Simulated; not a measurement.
U62+, configuration [Ar] 3d10 4s2. All-electron calculation, non-relativistic Kohn-Sham, LDA (Slater exchange, Perdew-Wang correlation), spin-unpolarised, spherical densities, point nucleus; relativity is left out, which matters for an element this heavy. Program: a radial shooting solver on a logarithmic mesh with Libxc functionals.

Normalised radial functions P(r) = r R(r), r in bohr:

```
   r/bohr * 2s, o 4s (the largest magnitude, 3.95, reaches the edge; | marks zero, & curves that meet)
0.0007065                             |o *
 0.001029                             |o  *
 0.001499                             | o  *
   0.0022                             | o    *
 0.003205                             |  o     *
 0.004705                             |   o       *
 0.006853                             |   o         *
  0.01006                             |   o         *
  0.01465                             |  o      *
  0.02134                             o*
  0.03133                *        o   |
  0.04563    *                 o      |
    0.067  *                       o  |
  0.09758           *                 |     o
   0.1433                       *     |        o
   0.2086                          o *|
   0.3039              o              *
   0.4461                    o        *
   0.6498                            o*
    0.954                             &
    1.389                             &
```

2s: eigenvalue -21114 eV, 1 radial node at r = 0.0220 bohr, <r> = 0.0686 bohr, 90 % of the charge inside 0.105 bohr. 4s: eigenvalue -4049.6 eV, 3 radial nodes at r = 0.0209, 0.0774, 0.193 bohr, <r> = 0.318 bohr, 90 % of the charge inside 0.446 bohr.

Cost: the calculation behind this needed 0.07 s of wall time on one thread (processor not recorded).
